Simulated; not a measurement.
`[CH3][SnH]([Cl])[O][SiH3]` + SiH₄ → `[CH3][SnH]([SiH3])[Cl]` + `O[SiH3]` at 600 K and 1 bar (formal exchange of groups at the Sn–O bond).

Gas-phase electronic energies from the program, PBE0-D4/def2-TZVP geometries. CBS: MP2 limit from def2 TZ/QZ plus the TZ coupled-cluster correction, frozen cores. This one scheme is used for every species. Elements past krypton have def2 core potentials. For Sn outer-core shells are correlated without core-valence functions, which leaves a few kJ/mol of doubt a bond. Each species was taken in one conformer, which may not be the lowest.

```
                    species  CCSD(T)/CBS energy (Eh)  H − E (kJ/mol)  S (J/(mol·K))
`[CH3][SnH]([Cl])[O][SiH3]`              -1080.43028           271.6          551.3
                       SiH₄               -291.46306           108.7          242.3
   `[CH3][SnH]([SiH3])[Cl]`              -1005.19396           251.9          503.5
                  `O[SiH3]`               -366.69042           135.7          307.9
```

H − E and S are ideal-gas, rigid-rotor, harmonic terms from PBE0-D4/def2-TZVP, for one conformer and one mirror image of each species. 1 Eh = 2625.50 kJ/mol, R = 8.31446 J/(mol·K).

Problem. By hand: ΔE, ΔH, ΔS and ΔG.

Solution. ΔE = (-1005.19396) + (-366.69042) − (-1080.43028) − (-291.46306) = 0.00896 Eh = 23.5 kJ/mol. Δ(H − E) = 251.9 + 135.7 − 271.6 − 108.7 = 7.3, so ΔH = 30.8 kJ/mol. ΔS = 503.5 + 307.9 − 551.3 − 242.3 = 17.8 J/(mol·K). ΔG = 30.8 − 600 × (17.8)/1000 = 20.1 kJ/mol.

Problem. By hand: the equilibrium constant, and the temperature at which ΔG would vanish if ΔH and ΔS stayed fixed.

Solution. log₁₀ K = −ΔG/(RT ln 10) = -1.7. ΔG = 0 at ΔH/ΔS = 1730 K, though so small a ΔS makes that figure unsure.

TΔS isn't small against ΔH here. A doubt of 5 kJ/mol in ΔE shifts log₁₀ K by 0.4 here. Other conformers and mirror images would add mixing entropy, several J/(mol·K) or more a flexible species. Modes under 60 cm⁻¹, often nearly free rotors, make the harmonic entropy too high. These are equilibria of isolated gas molecules and say nothing of rates. Largest T1 diagnostic: 0.012 (customary marks: 0.02 for closed shells, 0.045 for open ones).

Wall-clock times of runs on species here (5 to 12 atoms): PBE0-D4/def2-TZVP relaxation (4 runs), 2 s to 2.2 min each on 2 to 4 threads, plus one NVIDIA H100 GPU for one of the runs; PBE0-D4/def2-TZVP vibrational analysis (4 runs), 9 s to 3 min each on 2 to 4 threads, plus one NVIDIA H100 GPU for one of the runs. The processor was AMD EPYC 7R13 (where recorded). Some hosts and some GPUs were shared, so the times are rough. The program was a development build.
